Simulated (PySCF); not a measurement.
PySCF job for Ga(Cl)3 anion (Cl₃Ga), SMILES [Ga]([Cl])([Cl])[Cl] (connectivity only; charge and spin as stated), charge -1, multiplicity 2, B3LYP/def2-TZVPD. Geometry optimised at PBE0-D3(BJ)/def2-SVPD. The spin state was assumed, not searched. The isomer is the one that the SMILES or the coordinates give; other isomers of the formula were not compared.

```python
import numpy as np
from pyscf import gto, scf, dft, lo
from pyscf.data import radii
from pyscf.prop.polarizability import uks as pol

mol = gto.M(
    atom='''
    Ga    0.00000000   -0.00000000   -0.51305310
    Cl    1.84208287    1.06352704    0.31185581
    Cl   -0.00000000   -2.12705408    0.31185581
    Cl   -1.84208287    1.06352704    0.31185581
    ''',
    basis='def2-TZVPD',
    charge=-1,
    spin=1,
    max_memory=1600,
    verbose=4,
)
mf = dft.UKS(mol, xc='b3lyp').density_fit(auxbasis='def2-universal-jkfit')
mf.grids.level = 3
mf.conv_tol = 1e-10
mf.max_cycle = 100
mf.kernel()
fine, coarse = mf.grids, dft.Grids(mol).set(level=1).build(with_non0tab=True)
for _ in range(3):  # follow internal instabilities
    mf.grids = coarse
    mo, _, stable, _ = mf.stability(return_status=True, nroots=4)
    mf.grids = fine
    if stable:
        break
    mf.kernel(mf.make_rdm1(mo, mf.mo_occ))
mf.analyze()

# [left out here: the lines that compute and print the populations, bond orders and multipoles]
```

Program output:

```
PySCF version 2.14.0

[INPUT] verbose = 4
[INPUT] num. atoms = 4
[INPUT] num. electrons = 83
[INPUT] charge = -1
[INPUT] spin (= nelec alpha-beta = 2S) = 1
[INPUT] symmetry False subgroup None
[INPUT] Mole.unit = angstrom
[INPUT] Symbol           X                Y                Z      unit          X                Y                Z       unit  Magmom
[INPUT]  1 Ga     0.000000000000   0.000000000000  -0.513053100000 AA    0.000000000000   0.000000000000  -0.969529846359 Bohr   0.0
[INPUT]  2 Cl     1.842082870000   1.063527040000   0.311855810000 AA    3.481032123053   2.009774831669   0.589322071254 Bohr   0.0
[INPUT]  3 Cl     0.000000000000  -2.127054080000   0.311855810000 AA    0.000000000000  -4.019549663339   0.589322071254 Bohr   0.0
[INPUT]  4 Cl    -1.842082870000   1.063527040000   0.311855810000 AA   -3.481032123053   2.009774831669   0.589322071254 Bohr   0.0

nuclear repulsion = 491.247787848128
number of shells = 66
number of NR pGTOs = 322
number of NR cGTOs = 192
basis = def2-TZVPD
ecp = {}


[settings echo left out]
init E= -3305.24722141973
  alpha nocc = 42  HOMO = -0.174692952957098  LUMO = -0.0201383210946049
  beta  nocc = 41  HOMO = -0.361482827344667  LUMO = -0.174692952957077

WARN: HOMO -0.174692952957098 >= LUMO -0.174692952957077

cycle= 1 E= -3305.70506952263  delta_E= -0.458  |g|= 0.638  |ddm|= 1.26
  alpha nocc = 42  HOMO = -0.0365538321484458  LUMO = 0.127473693758772
  beta  nocc = 41  HOMO = -0.0674908623276651  LUMO = 0.0251187426839437
  HOMO = -0.0365538321484  LUMO = 0.0251187426839  gap/eV = 1.67820
cycle= 2 E= -3305.56463639985  delta_E= 0.14  |g|= 0.967  |ddm|= 1.13
  alpha nocc = 42  HOMO = -0.0286681865159082  LUMO = 0.125684219293509
  beta  nocc = 41  HOMO = -0.129588080149889  LUMO = 0.0456402590899003
  HOMO = -0.0286681865159  LUMO = 0.0456402590899  gap/eV = 2.02204
cycle= 3 E= -3305.82951280258  delta_E= -0.265  |g|= 0.0605  |ddm|= 0.66
  alpha nocc = 42  HOMO = -0.0475998579681445  LUMO = 0.122909243876837
[...]
spin_pop of  3 Cl 2pz       0.00000
spin_pop of  3 Cl 3px       0.03218
spin_pop of  3 Cl 3py       0.01020
spin_pop of  3 Cl 3pz       0.04911
spin_pop of  3 Cl 4px      -0.00003
spin_pop of  3 Cl 4py      -0.00010
spin_pop of  3 Cl 4pz       0.00138
spin_pop of  3 Cl 5px       0.00004
spin_pop of  3 Cl 5py       0.00001
spin_pop of  3 Cl 5pz       0.00001
spin_pop of  3 Cl 6px       0.00005
spin_pop of  3 Cl 6py       0.00001
spin_pop of  3 Cl 6pz       0.00004
spin_pop of  3 Cl 7px       0.00002
spin_pop of  3 Cl 7py       0.00000
spin_pop of  3 Cl 7pz       0.00001
spin_pop of  3 Cl 3dxy     -0.00001
spin_pop of  3 Cl 3dyz      0.00000
spin_pop of  3 Cl 3dz^2     0.00010
spin_pop of  3 Cl 3dxz     -0.00003
spin_pop of  3 Cl 3dx2-y2    0.00001
spin_pop of  3 Cl 4dxy      0.00000
spin_pop of  3 Cl 4dyz     -0.00000
spin_pop of  3 Cl 4dz^2     0.00001
spin_pop of  3 Cl 4dxz     -0.00000
spin_pop of  3 Cl 4dx2-y2    0.00000
spin_pop of  3 Cl 5dxy      0.00003
spin_pop of  3 Cl 5dyz     -0.00001
spin_pop of  3 Cl 5dz^2     0.00003
spin_pop of  3 Cl 5dxz     -0.00001
spin_pop of  3 Cl 5dx2-y2    0.00001
spin_pop of  3 Cl 4f-3      0.00001
spin_pop of  3 Cl 4f-2      0.00002
spin_pop of  3 Cl 4f-1      0.00000
spin_pop of  3 Cl 4f+0      0.00001
spin_pop of  3 Cl 4f+1      0.00001
spin_pop of  3 Cl 4f+2      0.00001
spin_pop of  3 Cl 4f+3      0.00001
 ** Mulliken Spin Density (per atom)  **
spin density of  0 Ga =      0.70731
spin density of  1 Cl =      0.09756
spin density of  2 Cl =      0.09756
spin density of  3 Cl =      0.09756
 ** Mulliken pop alpha/beta on meta-lowdin orthogonal AOs **
 ** Mulliken pop       alpha | beta **
pop of  0 Ga 1s        0.99999 | 0.99999
pop of  0 Ga 2s        0.99982 | 0.99979
pop of  0 Ga 3s        0.99916 | 0.99772
pop of  0 Ga 4s        0.82263 | 0.41946
pop of  0 Ga 5s        0.00875 | 0.00331
pop of  0 Ga 6s        0.00148 | 0.00032
pop of  0 Ga 7s        0.00162 | 0.00033
pop of  0 Ga 2px       0.99998 | 0.99998
pop of  0 Ga 2py       0.99998 | 0.99998
pop of  0 Ga 2pz       0.99998 | 0.99998
pop of  0 Ga 3px       0.99990 | 0.99991
pop of  0 Ga 3py       0.99990 | 0.99991
pop of  0 Ga 3pz       0.99993 | 0.99992
pop of  0 Ga 4px       0.20832 | 0.21182
pop of  0 Ga 4py       0.20832 | 0.21182
pop of  0 Ga 4pz       0.41483 | 0.11728
pop of  0 Ga 5px       0.00464 | 0.00456
pop of  0 Ga 5py       0.00464 | 0.00456
pop of  0 Ga 5pz       0.00080 | 0.00105
pop of  0 Ga 6px       0.00011 | 0.00011
pop of  0 Ga 6py       0.00011 | 0.00011
pop of  0 Ga 6pz       0.00008 | 0.00007
pop of  0 Ga 3dxy      0.99942 | 0.99948
pop of  0 Ga 3dyz      0.99943 | 0.99963
pop of  0 Ga 3dz^2     0.99954 | 0.99954
pop of  0 Ga 3dxz      0.99943 | 0.99963
pop of  0 Ga 3dx2-y2    0.99942 | 0.99948
pop of  0 Ga 4dxy      0.00145 | 0.00150
pop of  0 Ga 4dyz      0.00110 | 0.00114
pop of  0 Ga 4dz^2     0.00242 | 0.00088
pop of  0 Ga 4dxz      0.00110 | 0.00114
pop of  0 Ga 4dx2-y2    0.00145 | 0.00150
pop of  0 Ga 5dxy      0.00071 | 0.00078
pop of  0 Ga 5dyz      0.00070 | 0.00073
pop of  0 Ga 5dz^2     0.00385 | 0.00078
pop of  0 Ga 5dxz      0.00070 | 0.00073
pop of  0 Ga 5dx2-y2    0.00071 | 0.00078
pop of  0 Ga 6dxy      0.00017 | 0.00017
pop of  0 Ga 6dyz      0.00008 | 0.00009
pop of  0 Ga 6dz^2     0.00025 | 0.00007
pop of  0 Ga 6dxz      0.00008 | 0.00009
pop of  0 Ga 6dx2-y2    0.00017 | 0.00017
pop of  0 Ga 7dxy      0.00004 | 0.00004
pop of  0 Ga 7dyz      0.00003 | 0.00004
pop of  0 Ga 7dz^2     0.00067 | 0.00004
pop of  0 Ga 7dxz      0.00003 | 0.00004
pop of  0 Ga 7dx2-y2    0.00004 | 0.00004
pop of  0 Ga 4f-3      0.00053 | 0.00058
pop of  0 Ga 4f-2      0.00014 | 0.00014
pop of  0 Ga 4f-1      0.00019 | 0.00026
pop of  0 Ga 4f+0      0.00035 | 0.00034
pop of  0 Ga 4f+1      0.00019 | 0.00026
pop of  0 Ga 4f+2      0.00014 | 0.00014
pop of  0 Ga 4f+3      0.00041 | 0.00041
pop of  1 Cl 1s        0.99999 | 0.99999
pop of  1 Cl 2s        0.99985 | 0.99985
pop of  1 Cl 3s        0.94190 | 0.93960
pop of  1 Cl 4s        0.00206 | 0.00132
pop of  1 Cl 5s        0.00142 | 0.00051
pop of  1 Cl 6s        0.00066 | 0.00018
pop of  1 Cl 2px       0.99995 | 0.99995
pop of  1 Cl 2py       0.99996 | 0.99996
pop of  1 Cl 2pz       0.99996 | 0.99996
pop of  1 Cl 3px       0.89725 | 0.86507
pop of  1 Cl 3py       0.94749 | 0.93729
pop of  1 Cl 3pz       0.96973 | 0.92062
pop of  1 Cl 4px       0.00084 | 0.00087
pop of  1 Cl 4py       0.00109 | 0.00120
pop of  1 Cl 4pz       0.00224 | 0.00087
pop of  1 Cl 5px       0.00015 | 0.00011
pop of  1 Cl 5py       0.00014 | 0.00014
pop of  1 Cl 5pz       0.00007 | 0.00007
pop of  1 Cl 6px       0.00014 | 0.00009
pop of  1 Cl 6py       0.00012 | 0.00011
pop of  1 Cl 6pz       0.00013 | 0.00009
pop of  1 Cl 7px       0.00005 | 0.00004
pop of  1 Cl 7py       0.00004 | 0.00003
pop of  1 Cl 7pz       0.00002 | 0.00001
pop of  1 Cl 3dxy      0.00118 | 0.00119
pop of  1 Cl 3dyz      0.00038 | 0.00038
pop of  1 Cl 3dz^2     0.00047 | 0.00037
pop of  1 Cl 3dxz      0.00093 | 0.00095
pop of  1 Cl 3dx2-y2    0.00066 | 0.00065
pop of  1 Cl 4dxy      0.00009 | 0.00009
pop of  1 Cl 4dyz      0.00003 | 0.00004
pop of  1 Cl 4dz^2     0.00006 | 0.00006
pop of  1 Cl 4dxz      0.00006 | 0.00007
pop of  1 Cl 4dx2-y2    0.00009 | 0.00009
pop of  1 Cl 5dxy      0.00011 | 0.00008
pop of  1 Cl 5dyz      0.00004 | 0.00004
pop of  1 Cl 5dz^2     0.00010 | 0.00006
pop of  1 Cl 5dxz      0.00008 | 0.00009
pop of  1 Cl 5dx2-y2    0.00015 | 0.00014
pop of  1 Cl 4f-3      0.00009 | 0.00008
pop of  1 Cl 4f-2      0.00007 | 0.00005
pop of  1 Cl 4f-1      0.00001 | 0.00001
pop of  1 Cl 4f+0      0.00004 | 0.00003
pop of  1 Cl 4f+1      0.00004 | 0.00003
pop of  1 Cl 4f+2      0.00004 | 0.00003
pop of  1 Cl 4f+3      0.00004 | 0.00004
pop of  2 Cl 1s        0.99999 | 0.99999
pop of  2 Cl 2s        0.99985 | 0.99985
pop of  2 Cl 3s        0.94190 | 0.93960
pop of  2 Cl 4s        0.00206 | 0.00132
pop of  2 Cl 5s        0.00142 | 0.00051
pop of  2 Cl 6s        0.00066 | 0.00018
pop of  2 Cl 2px       0.99996 | 0.99996
pop of  2 Cl 2py       0.99995 | 0.99995
pop of  2 Cl 2pz       0.99996 | 0.99996
pop of  2 Cl 3px       0.97261 | 0.97340
pop of  2 Cl 3py       0.87213 | 0.82896
pop of  2 Cl 3pz       0.96973 | 0.92062
pop of  2 Cl 4px       0.00122 | 0.00136
pop of  2 Cl 4py       0.00071 | 0.00070
pop of  2 Cl 4pz       0.00224 | 0.00087
pop of  2 Cl 5px       0.00014 | 0.00015
pop of  2 Cl 5py       0.00015 | 0.00010
pop of  2 Cl 5pz       0.00007 | 0.00007
pop of  2 Cl 6px       0.00012 | 0.00012
pop of  2 Cl 6py       0.00015 | 0.00007
pop of  2 Cl 6pz       0.00013 | 0.00009
pop of  2 Cl 7px       0.00003 | 0.00003
pop of  2 Cl 7py       0.00006 | 0.00004
pop of  2 Cl 7pz       0.00002 | 0.00001
pop of  2 Cl 3dxy      0.00040 | 0.00038
pop of  2 Cl 3dyz      0.00120 | 0.00124
pop of  2 Cl 3dz^2     0.00047 | 0.00037
pop of  2 Cl 3dxz      0.00011 | 0.00009
pop of  2 Cl 3dx2-y2    0.00143 | 0.00145
pop of  2 Cl 4dxy      0.00010 | 0.00009
pop of  2 Cl 4dyz      0.00008 | 0.00008
pop of  2 Cl 4dz^2     0.00006 | 0.00006
pop of  2 Cl 4dxz      0.00002 | 0.00003
pop of  2 Cl 4dx2-y2    0.00009 | 0.00009
pop of  2 Cl 5dxy      0.00017 | 0.00017
pop of  2 Cl 5dyz      0.00010 | 0.00011
pop of  2 Cl 5dz^2     0.00010 | 0.00006
pop of  2 Cl 5dxz      0.00002 | 0.00002
pop of  2 Cl 5dx2-y2    0.00009 | 0.00005
pop of  2 Cl 4f-3      0.00009 | 0.00008
pop of  2 Cl 4f-2      0.00002 | 0.00001
pop of  2 Cl 4f-1      0.00005 | 0.00004
pop of  2 Cl 4f+0      0.00004 | 0.00003
pop of  2 Cl 4f+1      0.00000 | 0.00000
pop of  2 Cl 4f+2      0.00009 | 0.00007
pop of  2 Cl 4f+3      0.00004 | 0.00004
pop of  3 Cl 1s        0.99999 | 0.99999
pop of  3 Cl 2s        0.99985 | 0.99985
pop of  3 Cl 3s        0.94190 | 0.93960
pop of  3 Cl 4s        0.00206 | 0.00132
pop of  3 Cl 5s        0.00142 | 0.00051
pop of  3 Cl 6s        0.00066 | 0.00018
pop of  3 Cl 2px       0.99995 | 0.99995
pop of  3 Cl 2py       0.99996 | 0.99996
pop of  3 Cl 2pz       0.99996 | 0.99996
pop of  3 Cl 3px       0.89725 | 0.86507
pop of  3 Cl 3py       0.94749 | 0.93729
pop of  3 Cl 3pz       0.96973 | 0.92062
pop of  3 Cl 4px       0.00084 | 0.00087
pop of  3 Cl 4py       0.00109 | 0.00120
pop of  3 Cl 4pz       0.00224 | 0.00087
pop of  3 Cl 5px       0.00015 | 0.00011
pop of  3 Cl 5py       0.00014 | 0.00014
pop of  3 Cl 5pz       0.00007 | 0.00007
pop of  3 Cl 6px       0.00014 | 0.00009
pop of  3 Cl 6py       0.00012 | 0.00011
pop of  3 Cl 6pz       0.00013 | 0.00009
pop of  3 Cl 7px       0.00005 | 0.00004
pop of  3 Cl 7py       0.00004 | 0.00003
pop of  3 Cl 7pz       0.00002 | 0.00001
pop of  3 Cl 3dxy      0.00118 | 0.00119
pop of  3 Cl 3dyz      0.00038 | 0.00038
pop of  3 Cl 3dz^2     0.00047 | 0.00037
pop of  3 Cl 3dxz      0.00093 | 0.00095
pop of  3 Cl 3dx2-y2    0.00066 | 0.00065
pop of  3 Cl 4dxy      0.00009 | 0.00009
pop of  3 Cl 4dyz      0.00003 | 0.00004
pop of  3 Cl 4dz^2     0.00006 | 0.00006
pop of  3 Cl 4dxz      0.00006 | 0.00007
pop of  3 Cl 4dx2-y2    0.00009 | 0.00009
pop of  3 Cl 5dxy      0.00011 | 0.00008
pop of  3 Cl 5dyz      0.00004 | 0.00004
pop of  3 Cl 5dz^2     0.00010 | 0.00006
pop of  3 Cl 5dxz      0.00008 | 0.00009
pop of  3 Cl 5dx2-y2    0.00015 | 0.00014
pop of  3 Cl 4f-3      0.00009 | 0.00008
pop of  3 Cl 4f-2      0.00007 | 0.00005
pop of  3 Cl 4f-1      0.00001 | 0.00001
pop of  3 Cl 4f+0      0.00004 | 0.00003
pop of  3 Cl 4f+1      0.00004 | 0.00003
pop of  3 Cl 4f+2      0.00004 | 0.00003
pop of  3 Cl 4f+3      0.00004 | 0.00004
In total            42.00000 | 41.00000
 [note: PySCF takes these on meta-Lowdin orbitals]
 ** Mulliken atomic charges   ( Nelec_alpha | Nelec_beta ) **
charge of  0Ga =      0.32751  (    15.68990     14.98259 )
charge of  1Cl =     -0.44250  (     8.77003      8.67247 )
charge of  2Cl =     -0.44250  (     8.77003      8.67247 )
charge of  3Cl =     -0.44250  (     8.77003      8.67247 )

WARN: System has nonzero charge -1; the dipole moment is origin-dependent.
Location of origin: [0. 0. 0.]

Dipole moment(X, Y, Z, Debye):  0.00000, -0.00003, -1.43494
Mulliken charges [ 0.3234 -0.4411 -0.4411 -0.4411] spin [0.7603 0.0799 0.0799 0.0799]
lowdin charges [-0.4914 -0.1695 -0.1695 -0.1695] spin [0.5555 0.1482 0.1482 0.1482]
meta_lowdin charges [ 0.3275 -0.4425 -0.4425 -0.4425] spin [0.7073 0.0976 0.0976 0.0976]
bond order Ga1-Cl2: Mayer 0.768, Wiberg (Lowdin) 1.732
bond order Ga1-Cl3: Mayer 0.768, Wiberg (Lowdin) 1.732
bond order Cl2-Cl3: Mayer 0.023, Wiberg (Lowdin) 0.244
bond order Ga1-Cl4: Mayer 0.768, Wiberg (Lowdin) 1.732
bond order Cl2-Cl4: Mayer 0.023, Wiberg (Lowdin) 0.244
bond order Cl3-Cl4: Mayer 0.023, Wiberg (Lowdin) 0.244
dipole / D [-0.     -0.     -1.4349] traceless quadrupole (Buckingham) / D A [[-6.3431  0.      0.    ]
 [ 0.     -6.3431 -0.    ]
 [ 0.     -0.     12.6862]]
ESP charges [ 0.1044 -0.3682 -0.3681 -0.3682]
Isotropic polarizability 99.5088681651
Polarizability anisotropy 20.1906595466
```

Self-consistency was reached.

Cost: very roughly 5 core-minutes.
